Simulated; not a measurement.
Consider the redistribution: `CO[SiH](F)[Se]C` + `COBF` → `CO[SiH](F)OC` + `C[Se]BF`.

Gas-phase electronic energies from the program, PBE0-D4/def2-TZVP geometries. CBS: MP2 limit from def2 TZ/QZ plus the TZ coupled-cluster correction, frozen cores. Functionals use def2-TZVPP. For Se outer-core shells are correlated without core-valence functions, which leaves a few kJ/mol of doubt a bond. Scalar relativity is left out up to krypton. Each species was taken in one conformer, which may not be the lowest.

`CO[SiH](F)[Se]C`:

Cartesian coordinates in Å:
```
C 0.545 -2.082 -1.415
O 0.168 -0.769 -1.771
Si -0.399 0.366 -0.761
F -0.724 1.622 -1.679
Se 1.142 0.830 0.815
C -0.093 1.720 2.050
H -0.321 -2.663 -1.079
H 0.966 -2.561 -2.300
H 1.297 -2.081 -0.620
H -1.673 -0.011 -0.101
H -0.285 2.737 1.717
H -1.022 1.158 2.124
H 0.400 1.734 3.020
```

`COBF`:

Z-matrix (Å, degrees):
```
C
O 1 1.413
H 1 1.093 2 111.6
H 1 1.091 2 108.9 3 -120.7
H 1 1.091 2 108.9 3 120.7
B 2 1.339 1 121.8 3 -0.2
F 6 1.325 2 117.6 1 180.0
H 6 1.199 2 123.0 1 -0.0
```

`CO[SiH](F)OC`:

Cartesian coordinates in Å:
```
C 0.150 -1.866 1.298
O -0.327 -0.715 0.634
Si 0.421 0.723 0.565
F 1.942 0.459 0.154
O -0.327 1.649 -0.523
C -0.697 1.276 -1.835
H 0.169 -1.718 2.383
H 1.156 -2.131 0.960
H -0.525 -2.692 1.073
H 0.437 1.448 1.844
H 0.184 1.184 -2.477
H -1.344 2.056 -2.237
H -1.240 0.327 -1.838
```

`C[Se]BF`:

Cartesian coordinates in Å:
```
C 0.563 -1.004 -0.638
Se -1.218 -0.266 -0.341
B -0.730 1.223 0.771
F -1.677 2.030 1.220
H 1.292 -0.398 -0.104
H 0.583 -2.026 -0.267
H 0.774 -0.989 -1.705
H 0.413 1.430 1.064
```

```
             level  ΔE (kJ/mol)
         r2SCAN-D4         20.2
           PBE0-D4         25.4
SCS-MP2/def2-QZVPP         18.5
     MP2/CBS(def2)         21.2
```

(1) What does CCSD(T)/CBS give? (Best estimate.)

Largest T1 diagnostic among the species: 0.013.

Answers

(1) The program gave: +20.1 kJ/mol. The listed levels differ from it by 0.1, 5.3, -1.6, 1.1 kJ/mol.

CCSD(T)/CBS has its own doubt, a few kJ/mol and more with outer-core shells, so smaller differences from it don't rank the levels.

Wall times of runs on species here (8 to 13 atoms): PBE0-D4/def2-TZVPP single point (4 runs), 2 to 4.2 s each on 2 threads, plus one NVIDIA H100 GPU for 2 of the runs; MP2/def2-QZVPP single point (4 runs), 9 to 22 s each on 2 threads, plus one NVIDIA H100 GPU for 2 of the runs; CCSD(T)/def2-TZVPP single point (4 runs), 12 to 48 s each on 2 threads, plus one NVIDIA H100 GPU for 2 of the runs; PBE0-D4/def2-TZVP vibrational analysis (2 runs), 93 s to 1.7 min each on 2 threads. The processor was AMD EPYC 7R13 (where recorded). Some hosts and some GPUs were shared with other jobs. The program was a development build.
